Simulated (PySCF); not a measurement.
# Frontier orbitals and the lowest excitations

Species: Au(NCMe)Cl, C₂H₃AuClN (singlet state).
Geometry (PBE0-D3(BJ)/def2-SVP, Å), atoms numbered from 1 in this order:
```xyz
8
C2H3AuClN angstrom
Au    -0.010    0.004   -2.791
N     -0.009   -0.005   -0.807
C     -0.002   -0.004    0.346
C      0.006   -0.004    1.792
H      0.269    0.997    2.165
H      0.743   -0.730    2.163
H     -0.989   -0.277    2.172
Cl    -0.007    0.019   -5.040
```

Computed, not measured: PySCF 2.14.0, density-fitted response routines, TDDFT CAM-B3LYP/def2-SVPD, vertical, gas phase, core orbitals frozen in the response, def2 core potentials past Kr. Spin–orbit coupling is left out.

Kohn–Sham orbitals with the atoms that hold most of them (Löwdin shares over 4%, at most four atoms):

| orbital | ε (eV) | atoms |
| --- | --- | --- |
| LUMO+2 | 0.13 | C4 35%, C3 26%, H7 9%, H5 9% |
| LUMO+1 | 0.07 | C3 30%, N2 30%, Au1 15%, C4 12% |
| LUMO | 0.07 | C3 30%, N2 30%, Au1 15%, C4 12% |
| HOMO | -8.33 | Cl8 74%, Au1 22% |
| HOMO-1 | -8.33 | Cl8 74%, Au1 22% |
| HOMO-2 | -8.94 | Au1 68%, Cl8 29% |
| HOMO-3 | -10.11 | Au1 99% |

Within 0.005 eV of a neighbour in this list lie HOMO-1/HOMO and LUMO/LUMO+1 (point group found: C3v); within a degenerate set the shares of single atoms can hang on how the components are chosen.

**Question.** The HOMO–LUMO gap is 8.40 eV. Where does the response calculation put the lowest singlet, and from which orbitals?

**Answer.** S1 is at 5.58 eV (f = 0.0000), 2.82 eV below the gap, made of HOMO-1/HOMO→LUMO/LUMO+1 (≥84%). Without the coupling terms of the response equations the lowest excitation would equal the gap.

For S1 the Löwdin share of gold is 22% in HOMO and 15% in LUMO+1.

Next come S2 at 5.63 eV (f 0.0001), HOMO-1/HOMO→LUMO/LUMO+1 (≥68%); S3 at 5.63 eV (f 0.0001), HOMO-1/HOMO→LUMO/LUMO+1 (≥68%); S4 at 5.90 eV (f 0.0020), HOMO-2→LUMO/LUMO+1 (≥47%), HOMO-1/HOMO→LUMO+3 (≥19%); S5 at 5.90 eV (f 0.0019), HOMO-2→LUMO/LUMO+1 (≥47%), HOMO-1/HOMO→LUMO+3 (≥19%).

Orbitals of the list HOMO-3 to LUMO+2 that lie within 0.01 eV of each other are written together with a slash and their weights summed (≥ marks a lower bound); for degenerate orbitals outside that list single weights are arbitrary.

Löwdin shares depend on the basis, the more so with diffuse functions.

Cost: the TDDFT CAM-B3LYP/def2-SVPD run behind this (8 atoms in its input) took 24 s of wall time on one thread (processor not recorded).
